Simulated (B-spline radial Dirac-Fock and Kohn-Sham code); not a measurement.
**EELS cross sections of the Sb M4 edge**

System: the Sb atom in the configuration 1s2 2s2 2p6 3s2 3p6 3d10 4s2 4p6 4d10 5s2 5p3. The computed values come from a B-spline atomic structure program: the first Born approximation with generalised oscillator strengths from a Dirac-Hartree-Slater potential (longitudinal and transverse terms; continuum final states only, so no white lines or fine structure). The edge is taken at 537.5 eV (tabulated value).

Input file task.json (cfg lists n, l and occupation; rrms is the nuclear radius in fm):

```json
{"items": [{
  "Z": 51,
  "q": 0,
  "cfg": [[1, 0, 2], [2, 0, 2], [2, 1, 6], [3, 0, 2], [3, 1, 6], [3, 2, 10], [4, 0, 2], [4, 1, 6], [4, 2, 10], [5, 0, 2], [5, 1, 3]],
  "A": 121,
  "rrms": 4.6802,
  "do": "eels",
  "beams": [[80, 5], [80, 50], [80, 100], [100, 5], [100, 50], [120, 10], [120, 20], [120, 50], [120, 100], [200, 10], [200, 20], [200, 50], [200, 100], [300, 20]],
  "edges": {"M4": 537.5}
}]}
```

Launch: `python xray2_run.py task.json out`

Generalised oscillator strength df/dE of the whole subshell in 10⁻³ per eV, against momentum transfer:

| q (1/a₀) | 40 eV above | 50 eV above | 80 eV above | 250 eV above |
| --- | --- | --- | --- | --- |
| 0.0400 | 16.1 | 14.4 | 11.6 | 6.75 |
| 0.0695 | 16.1 | 14.4 | 11.6 | 6.75 |
| 0.121 | 16.1 | 14.4 | 11.6 | 6.74 |
| 0.210 | 16.0 | 14.4 | 11.6 | 6.74 |
| 0.365 | 15.9 | 14.3 | 11.5 | 6.73 |
| 0.634 | 15.6 | 14.0 | 11.3 | 6.70 |
| 1.10 | 14.7 | 13.2 | 10.8 | 6.62 |
| 1.91 | 12.3 | 11.2 | 9.36 | 6.32 |
| 3.33 | 7.62 | 7.09 | 6.24 | 5.26 |
| 5.78 | 2.45 | 2.37 | 2.26 | 2.62 |
| 10.0 | 0.366 | 0.360 | 0.359 | 0.469 |
| 17.5 | 0.0383 | 0.0383 | 0.0391 | 0.0526 |
| 30.3 | 0.00131 | 0.00134 | 0.00142 | 0.00192 |

As q goes to zero the values tend to the optical oscillator strength. At 250 eV above the edge the largest value on this grid is at q = 0.0400 per a₀; a free electron at rest would take up the loss of 788 eV at q = 7.61 per a₀, where the Bethe ridge forms once the loss is well above the edge energy.
